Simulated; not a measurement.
Reactions of C₃H₁₀Si₂ (`C=C([SiH3])C[SiH3]`).

Gas-phase electronic energies from the program, PBE0-D4/def2-TZVP geometries. CBS: MP2 limit from def2 TZ/QZ plus the TZ coupled-cluster correction, frozen cores. This one scheme is used for every species. Double bonds are as drawn, so ΔE can hold a change between cis and trans. DFT in def2-TZVPP. For Br, Ge, Se outer-core shells are correlated without core-valence functions, which leaves a few kJ/mol of doubt a bond. Scalar relativity is left out up to krypton. One conformer a species, not always the lowest.

```csv
reaction,MP2/CBS(def2) (kcal/mol),B2PLYP (kcal/mol),CCSD/CBS(def2) (kcal/mol),HF/CBS(def2) (kcal/mol),CCSD(T)/CBS(def2) (kcal/mol)
`C=C([SiH3])C[SiH3]` + `BS` → `BSC(=C)[SiH3]` + `C[SiH3]`,-3.1,-2.6,-1.6,-0.3,-2.3
`C=C([SiH3])C[SiH3]` + `C[SiH]1NCS1` → `[SiH3][SiH]1NCS1` + `C=C([SiH3])CC`,14.2,12.3,12.1,12.2,12.1
`C=C([SiH3])C[SiH3]` + `NC(O)(F)F` → `NC(F)(F)O[SiH3]` + `C=C(C)[SiH3]`,-21.6,-23.0,-22.2,-26.9,-21.5
`C=C([SiH3])C[SiH3]` + `O[SiH](F)[SeH]` → `F[SiH]([SeH])O[SiH3]` + `C=C(C)[SiH3]`,-25.4,-26.4,-26.5,-32.3,-25.5
`C=C([SiH3])C[SiH3]` + `C/C=C/N` → `C/C([SiH3])=C\N` + `C=C(C)[SiH3]`,-4.8,-4.6,-3.9,-4.0,-4.1
`C=C([SiH3])C[SiH3]` + `[SiH3][NH][GeH3]` → `[SiH3][N]([SiH3])[GeH3]` + `C=C(C)[SiH3]`,-16.2,-15.5,-16.0,-17.4,-15.9
`C=C([SiH3])C[SiH3]` + CH₃OH → `C=C([SiH3])OC` + `C[SiH3]`,3.0,-0.5,2.2,-0.2,2.1
`C=C([SiH3])C[SiH3]` + `ClC1=C(Br)C1` → `[SiH3]C1=C(Br)C1` + `C=C([SiH3])CCl`,-8.6,-8.7,-9.6,-12.3,-9.1
`C=C([SiH3])C[SiH3]` + `NBS` → `[SiH3]NBS` + `C=CC[SiH3]`,-11.0,-12.0,-11.8,-15.2,-11.2
`C=C([SiH3])C[SiH3]` + `CC1N[SiH2]1` → `CC1[SiH2]N1[SiH3]` + `C=C(C)[SiH3]`,-18.2,-18.5,-18.2,-22.4,-17.5
```

Largest T1 diagnostic: 0.015, for `BS`.

Wall times of runs on species here (5 to 15 atoms): PBE0-D4/def2-TZVPP single point (26 runs), 0.55 to 5.5 s each; PBE0-D4/def2-TZVP relaxation (26 runs), 2.9 s to 2.9 min each; PBE0-D4/def2-TZVP vibrational analysis (17 runs), 8 s to 4.7 min each; CCSD(T)/def2-TZVPP single point (26 runs), 1.5 s to 11 min each. They ran on 2 to 4 threads of various AMD EPYC, Arm Neoverse and Intel Xeon processors (where recorded). Some hosts were shared, and the program was a development build.
